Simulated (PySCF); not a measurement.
C2H5FO2Si, SMILES [SiH3]C1(F)OCO1. Geometry optimised at PBE-D3(BJ)/def2-SVP. This is a generated structure with no PubChem entry under its InChIKey; it may be hypothetical.

Level of theory: PBE-D3(BJ)/def2-SVP run with PySCF.

Harmonic wavenumbers (cm⁻¹): 123, 144, 207, 226, 395, 426, 564, 605, 624, 860, 902, 904, 926, 952, 1009, 1035, 1054, 1087, 1120, 1163, 1337, 1488, 2179, 2196, 2200, 2931, 2991. Rotational constants (GHz): 4.602, 2.391, 2.048; symmetry number 1.

**Question.** Work out the zero-point energy and the ideal-gas rigid-rotor harmonic-oscillator thermochemistry at 298.15 K and 1 atm.

**Answer.** ZPE = ½ Σ hcν = ½ × 29647 cm⁻¹ = 177.33 kJ/mol. H − E(el) = 197.60 kJ/mol. Entropy in J/(mol K): translation 167.16, rotation 113.21, vibration 59.13, total 339.50. G − E(el) = 96.38 kJ/mol. Cp = 108.43 J/(mol K). Modes under 150 cm⁻¹ make the vibrational entropy uncertain.
